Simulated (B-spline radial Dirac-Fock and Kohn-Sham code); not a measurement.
## Dipole and non-dipole photoemission parameters of At⁷⁺ 5s

System: At⁷⁺ in the configuration 1s2 2s2 2p6 3s2 3p6 3d10 4s2 4p6 4d10 4f14 5s2 5p6 5d10; threshold 285.3 eV (orbital energy of the model). Level of theory: Dirac-Hartree-Slater photoionisation with a Latter tail; cross sections with all multipoles, angular parameters from the dipole term and its interference with E2; an atomic code on a B-spline grid.

For linearly polarised light dσ/dΩ = σ/(4π) [1 + β P₂(cos θ) + (δ + γ cos²θ) sin θ cos φ], with θ from the polarisation vector and φ the angle between the beam and the projection of the electron momentum on the plane normal to the polarisation.

```
hν (eV)  σ (kb)      β       γ
    322    50.5  1.259   0.215
    344    48.6  1.325   0.248
    473    36.8  1.531   0.413
    510    34.1  1.564   0.441
    600    28.5  1.627   0.489
    653    25.8  1.653   0.511
    704    23.6  1.674   0.527
    741    22.1  1.686   0.538
    953    15.7  1.735   0.567
   1000    14.7  1.742   0.568
   1410    9.00  1.791   0.553
   1510    8.14  1.799   0.545
   2000    5.27  1.825   0.488
   2220       ?      ?       ?
   2230    4.43  1.834   0.455
   4000    1.69  1.870   0.209
 5414.7   0.996  1.884   0.055
   6170   0.789  1.889  -0.009
   8540   0.435  1.899  -0.139
  12700   0.203  1.908  -0.180
```

Problem. Give the values at 2220 eV.

Solution. σ = 4.46 kb, β = 1.833, γ = 0.456. For an s subshell δ is negligible.

Values without a named source are computed, but for edge energies of neutral atoms, which are taken from tables.
